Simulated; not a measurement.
Nb₃C₃. Charge 0, multiplicity 2. Geometry PBE0-D4/def2-SVP.

```xyz
6

Nb   -1.829   -1.890   -0.509
Nb   -1.226    0.841   -0.155
Nb    0.171   -1.242   -0.078
C     1.741    0.556    0.374
C     0.708    0.932   -0.548
C     0.435    0.802    0.915
```

In the def2 sets Nb takes a core potential; there is no spin–orbit coupling. At r2SCAN-D4/def2-TZVP, PBE0-D4/def2-SVP, PBE0-D4/def2-TZVP, ωB97X-V/def2-TZVP the charge 0 doublet is spin-contaminated (final ⟨S²⟩ up to 1.22, 0.75 for a pure state). Another isomer (doublet) lies 2.87 eV lower at PBE0-D4/def2-TZVP; other spin states weren't run for this one.

Problem. Estimate the α-spin orbital energies around the gap (eV) with LDA (SPW92)/def2-TZVP, r2SCAN-D4/def2-TZVP, PBE0-D4/def2-SVP, PBE0-D4/def2-TZVP, ωB97X-V/def2-TZVP.

Solution. 
```tsv
orbital	LDA (SPW92)/def2-TZVP	r2SCAN-D4/def2-TZVP	PBE0-D4/def2-SVP	PBE0-D4/def2-TZVP	ωB97X-V/def2-TZVP
HOMO−9	-7.83	-7.78	-8.79	-8.72	-11.03
HOMO−8	-7.69	-7.63	-8.71	-8.58	-10.74
HOMO−7	-6.43	-6.33	-7.22	-7.13	-9.16
HOMO−6	-5.88	-5.76	-6.61	-6.55	-8.60
HOMO−5	-5.76	-5.68	-6.50	-6.45	-8.47
HOMO−4	-5.40	-5.18	-5.90	-5.85	-7.80
HOMO−3	-5.18	-5.13	-5.88	-5.82	-7.73
HOMO−2	-5.14	-5.08	-5.85	-5.81	-7.61
HOMO−1	-4.21	-4.31	-5.07	-5.02	-7.04
HOMO	-4.09	-4.14	-4.80	-4.74	-6.45
LUMO	-3.61	-3.13	-2.50	-2.44	-0.88
LUMO+1	-3.43	-2.93	-2.47	-2.44	-0.40
LUMO+2	-2.84	-2.50	-1.99	-1.95	-0.24
LUMO+3	-2.69	-2.28	-1.70	-1.65	0.15
LUMO+4	-2.52	-2.21	-1.67	-1.64	0.49
LUMO+5	-2.37	-1.84	-1.22	-1.16	0.67
β HOMO	-4.05	-3.85	-4.59	-4.53	-6.43
β LUMO	-3.64	-2.97	-2.37	-2.33	-0.78
```

Time and hardware: 5 timed runs behind this (inputs of 6 atoms) needed 3.5 to 93 s of wall time each (median 28 s), on 4 threads of Arm Neoverse V2. Among them: PBE0-D4/def2-SVP single point, 14 s; PBE0-D4/def2-TZVP single point, 28 s; r2SCAN-D4/def2-TZVP single point, 43 s; wB97X-V/def2-TZVP single point, 93 s. Launch command: `dft run in.yaml --threads 4 --pin off --events-out ev --progress --plain --max-ram 4787MiB`. This isn't a like-for-like benchmark. The hosts were shared, and the program was a development build.
